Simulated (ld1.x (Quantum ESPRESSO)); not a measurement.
## Plane-wave convergence, ultrasoft potential for berkelium (Bk)

| Quantity | Value |
| --- | --- |
| Element | Bk |
| Generator | ld1.x (Quantum ESPRESSO) 7.5 |
| Type | ultrasoft |
| Functional | LDA (PZ) |
| Relativity | scalar-relativistic |
| Frozen core | [Xe] 4f14 5d10 6s2 |
| Valence charge | 17 |
| Reference configuration | 5f8.5 6p6 6d0.5 7s2 7p0 |
| Partial waves | 7s (bound): rcut 2.70, rcutus 3.60 bohr; 7s channel at -0.02 Ry: rcut 2.70, rcutus 3.60 bohr; 6p (bound): rcut 2.20, rcutus 2.40 bohr; 7p (bound, empty): rcut 2.20, rcutus 2.40 bohr; 6d (bound): rcut 3.05, rcutus 3.75 bohr; 6d channel at 0.2 Ry: rcut 3.05, rcutus 3.75 bohr; 5f (bound): rcut 0.80, rcutus 1.10 bohr; 5f channel at 1.1 Ry: rcut 0.80, rcutus 1.10 bohr |
| Local potential | all-electron potential smoothed inside 3.00 bohr (lloc = -2) |
| Core correction | Bessel-smoothed model core inside 0.80 bohr |
| Augmentation charge | PSQ, radius 0.90 bohr |

The pseudo-atom Hamiltonian at the reference potential is diagonalised in spherical Bessel functions j_l(qr) that vanish at 20 bohr, with q² up to the cutoff. All-electron valence levels (Ry): 7s -0.3314, 6p -1.8639, 7p -0.0804, 6d -0.1182, 5f -0.4201.

How do the lowest levels (Ry) of each channel move with the cutoff, and are there ghosts?

```json
{"cutoff (Ry)": "8", "s #1": "-0.3313", "p #1": "-1.8276", "p #2": "-0.0691", "p #3": "0.0557", "d #1": "-0.1181", "f #1": "0.0976", "f #2": "0.2074", "Σ f·Δε (mRy)": "4620.0"}
{"cutoff (Ry)": "18", "s #1": "-0.3314", "p #1": "-1.8635", "p #2": "-0.0796", "p #3": "0.0519", "d #1": "-0.1182", "f #1": "0.0976", "f #2": "0.2069", "Σ f·Δε (mRy)": "4404.1"}
{"cutoff (Ry)": "35", "s #1": "-0.3314", "p #1": "-1.8639", "p #2": "-0.0803", "p #3": "0.0516", "d #1": "-0.1182", "f #1": "0.0975", "f #2": "0.2060", "Σ f·Δε (mRy)": "4401.4"}
{"cutoff (Ry)": "55", "s #1": "-0.3314", "p #1": "-1.8639", "p #2": "-0.0804", "p #3": "0.0516", "d #1": "-0.1182", "f #1": "0.0961", "f #2": "0.1486", "Σ f·Δε (mRy)": "4389.7"}
{"cutoff (Ry)": "80", "s #1": "-0.3314", "p #1": "-1.8639", "p #2": "-0.0804", "p #3": "0.0516", "d #1": "-0.1182", "f #1": "-0.3429", "f #2": "0.0978", "Σ f·Δε (mRy)": "657.5"}
{"cutoff (Ry)": "120", "s #1": "-0.3314", "p #1": "-1.8639", "p #2": "-0.0804", "p #3": "0.0516", "d #1": "-0.1182", "f #1": "-0.4184", "f #2": "0.0978", "Σ f·Δε (mRy)": "15.9"}
{"cutoff (Ry)": "200", "s #1": "-0.3314", "p #1": "-1.8639", "p #2": "-0.0804", "p #3": "0.0516", "d #1": "-0.1182", "f #1": "-0.4201", "f #2": "0.0978", "Σ f·Δε (mRy)": "1.8"}
{"cutoff (Ry)": "350", "s #1": "-0.3314", "p #1": "-1.8639", "p #2": "-0.0804", "p #3": "0.0516", "d #1": "-0.1182", "f #1": "-0.4203", "f #2": "0.0978", "Σ f·Δε (mRy)": "0.2"}
{"cutoff (Ry)": "400", "s #1": "-0.3314", "p #1": "-1.8639", "p #2": "-0.0804", "p #3": "0.0516", "d #1": "-0.1182", "f #1": "-0.4203", "f #2": "0.0978", "Σ f·Δε (mRy)": "0.0"}
```

Result: no extra level below or beside the all-electron valence levels (s, p, d, f tested); 10 mRy is reached at 160 Ry and 1 mRy at 260 Ry.

Test run stopped at test 1 of 9 (negative rho).

The run behind this took 4.5 s of wall time on one thread (processor not recorded).
